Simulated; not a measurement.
Results at the PBE0-D4/def2-TZVP geometry: size of the dipole moment (ωB97M-V/def2-TZVPP) 1.78 D; HOMO–LUMO gap (B3LYP/def2-TZVPP) 6.14 eV; LUMO energy (B3LYP/def2-TZVPP) -1.25 eV.

Each molecule was computed in one conformer, which needn't be the lowest.

(1) Which molecule gave them?
A. `C1=[CH][InH][S]1`
B. `C#CN=C=C`
C. `C/N=C\F`
D. `[CH3][AlH][S]CF`

Answers

(1) D. The others give `C#CN=C=C`: 1.31, 5.15, -1.57; `C/N=C\F`: 0.26, 7.64, -0.18; `C1=[CH][InH][S]1`: 2.89, 3.54, -2.22.

B3LYP here is the variant with VWN-RPA as its local correlation; programs differ in this.

Wall times of runs on species here: PBE0-D4/def2-TZVP vibrational analysis (3 runs), 74 s to 2.5 min each. They ran on 2 threads of Arm Neoverse V1 or Intel Xeon Platinum 8488C. Shared hosts; development build.
